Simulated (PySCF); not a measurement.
This PySCF input asks for the NMR shieldings of `InChI=1S/C6H12GeS/c1-3-5-7-8-6-4-2/h4,6-7H2,1-2H3`; the geometry comes from GFN2-xTB.

```python
import basis_set_exchange as bse
import numpy as np
from pyscf import gto, dft
from pyscf.prop import nmr

atoms = """
C     3.735655    0.567184    0.545015
C     2.665585    0.032371   -0.266249
C     1.789521   -0.405514   -0.970467
Ge    0.345316   -1.135708   -1.961659
S    -1.153937   -1.963936   -0.563382
C    -1.093561   -0.719856    0.779833
C    -1.576952    0.659096    0.363698
C    -3.020772    0.654890   -0.116841
H     4.692584    0.176070    0.200481
H     3.590503    0.282065    1.586911
H     3.748919    1.654288    0.472763
H     0.828934   -2.255997   -2.837810
H    -0.216907   -0.042046   -2.843971
H    -1.731191   -1.135440    1.559672
H    -0.065264   -0.676938    1.141472
H    -1.477672    1.323053    1.227007
H    -0.923554    1.042848   -0.428066
H    -3.326564    1.655009   -0.413626
H    -3.132648   -0.009851   -0.971059
H    -3.683146    0.309091    0.673850
"""
names = dict.fromkeys(["C", "Ge", "S", "H"], "pcSseg-1")
basis = {el: gto.basis.parse(bse.get_basis(n, elements=[el], fmt="nwchem")) for el, n in names.items()}
mol = gto.M(atom=atoms, basis=basis, charge=0, verbose=0)
mf = dft.RKS(mol, xc="PBE0")
mf.grids.level = 2
mf.grids.alignment = dft.numint.BLKSIZE   # the property module wants whole blocks of grid points
mf.conv_tol = 1e-9
mf.kernel()

calc = nmr.RKS(mf)   # GIAO
C = mf.mo_coeff
Co = C[:, mf.mo_occ > 0]
resp = mf.gen_response(singlet=True, hermi=2)
def vind(x):   # induced exchange potential for any number of trial vectors
    d = np.einsum("pi,xij,qj->xpq", C, 2 * x.reshape(-1, C.shape[1], Co.shape[1]), Co, optimize=True)
    return np.einsum("xpq,pi,qj->xij", resp(d - d.transpose(0, 2, 1)), C, Co, optimize=True).ravel()
mo1, _ = nmr.rhf.solve_mo1(calc, with_cphf=vind)
sigma = calc.kernel(mo1)
for i, s in enumerate(sigma):   # ppm
    print("%2d %-2s %9.2f" % (i, mol.atom_pure_symbol(i), np.trace(s) / 3))
```

Q: What does it print?

A: 
```
 0 C     181.03
 1 C      71.06
 2 C     107.56
 3 Ge   1476.28
 4 S     672.93
 5 C     149.72
 6 C     159.46
 7 C     173.72
 8 H      29.60
 9 H      29.61
10 H      29.62
11 H      26.98
12 H      26.60
13 H      29.39
14 H      28.39
15 H      30.05
16 H      30.27
17 H      30.70
18 H      29.73
19 H      31.20
```

These numbers come from an equivalent density-fitted implementation of the same equations, which agrees with the script to about 0.01 ppm for H and up to a few tenths of a ppm for heavy atoms, so last digits may differ.

Relativistic effects, spin–orbit coupling among them, are left out; they matter for Ge and for the light atoms bonded to it.

Size and cost of the density-fitted run: 227 basis functions, 71 s wall time on 1 thread of an Arm Neoverse V1, shared host; peak memory 1 GiB.
